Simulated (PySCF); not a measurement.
Molecule: `InChI=1S/C5H9BrO/c1-5(7)3-2-4-6/h2-4H2,1H3`.

Bonds (- single, = double, # triple, : aromatic): C1-C2, C2=O3, C2-C4, C4-C5, C5-C6, C6-Br7. C1 carries H8, H9, H10; C4 carries H11, H12; C5 carries H13, H14; C6 carries H15, H16.

Frames of a GFN2-xTB Langevin trajectory at 400 K; GIAO PBE0/pcSseg-1 shieldings in PySCF 2.14.0 with density-fitted response routines, gas phase, non-relativistic; equivalent atoms averaged within each frame.

Referencing at the same level of theory: TMS for ¹³C (σ = 186.93 ppm), ¹H (σ = 31.72 ppm); ¹⁷O (σ = 336.08 ppm) against H2O; ⁷⁹Br (σ = 2622.05 ppm) against HBr. The references are static minima.

**Question.** How do the shifts (ppm) fluctuate along the trajectory?

**Answer.** 
| time (fs) | C2 | C6 | C4 | C5 | C1 | O3 | Br7 | H13/H14 | H15/H16 | H11/H12 |
| --- | --- | --- | --- | --- | --- | --- | --- | --- | --- | --- |
| 250 | 208.8 | 59.4 | 40.8 | 36.2 | 26.3 | 656.1 | 278 | 4.24 | 4.01 | 2.76 |
| 425 | 213.6 | 47.9 | 40.0 | 36.8 | 35.9 | 654.8 | 362 | 1.59 | 3.77 | 2.53 |
| 625 | 204.0 | 52.1 | 53.6 | 31.4 | 30.7 | 643.5 | 501 | 2.69 | 4.42 | 2.80 |
| 800 | 213.4 | 52.0 | 50.6 | 34.7 | 30.5 | 653.0 | 299 | 3.31 | 4.05 | 2.94 |
| 1000 | 211.6 | 56.2 | 52.8 | 30.4 | 32.8 | 633.7 | 382 | 2.93 | 3.89 | 2.67 |
| mean of frames | 210.3 | 53.5 | 47.5 | 33.9 | 31.2 | 648.2 | 364 | 2.95 | 4.03 | 2.74 |
| standard deviation | 4.0 | 4.4 | 6.6 | 2.8 | 3.5 | 9.5 | 87 | 0.96 | 0.25 | 0.15 |

5 frames give an uncertainty of the mean of about the standard deviation over 2.2 at best, since frames this close in time may not be independent; classical motion lacks zero-point vibration, and the reference would need the same averaging.

Cost: 5 timed runs behind this (PBE0/pcSseg-1 NMR shielding; inputs of 16 atoms) took 19 to 25 s of wall time each (median 20 s), on one thread of Intel Xeon 6975P-C. The hosts were shared with other jobs, which can slow a run.
